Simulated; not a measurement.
Values are calculated unless marked as measured or tabulated.
Species: Lv. Configuration: [Rn] 5f14 6d10 7s2 7p4 (a chosen configuration; the ground configuration is not known). Level of theory: scalar-relativistic Kohn-Sham, LB94 model potential, spin-polarised, spherical densities, finite nucleus; open shells are filled with parallel spins first (spin-orbit coupling, left out, can overturn this in heavy ions); Fermi nuclear charge, rms radius 6.12 fm (estimated from 0.836 A^(1/3) + 0.57 fm) (a radial shooting solver on a logarithmic mesh with Libxc functionals).

Normalised radial functions P(r) = r R(r), r in bohr:

r,7s down
0.0004332,0.0514
0.0005966,0.0601
0.0008151,0.0689
0.001122,0.0779
0.001546,0.0857
0.002129,0.0908
0.002908,0.0909
0.004005,0.0829
0.005515,0.0630
0.007595,0.0280
0.01038,-0.0205
0.01429,-0.0770
0.01968,-0.1200
0.0271,-0.1165
0.03702,-0.0419
0.05099,0.0895
0.07021,0.1744
0.09669,0.0801
0.1321,-0.1494
0.1819,-0.2165
0.2505,0.0845
0.345,0.3199
0.4713,-0.0071
0.6491,-0.4509
0.8939,-0.1952
1.231,0.5228
1.682,0.8721
2.316,0.6644
3.189,0.2899
4.392,0.0721
6,0.0096
8.263,0.0005

7s down: eigenvalue -27.004 eV, 6 radial nodes at r = 0.00918, 0.0413, 0.108, 0.234, 0.469, 0.979 bohr, <r> = 1.92 bohr, 90 % of the charge inside 2.74 bohr.

Timing: the run behind this took 5.6 s of wall time on one thread (processor not recorded).
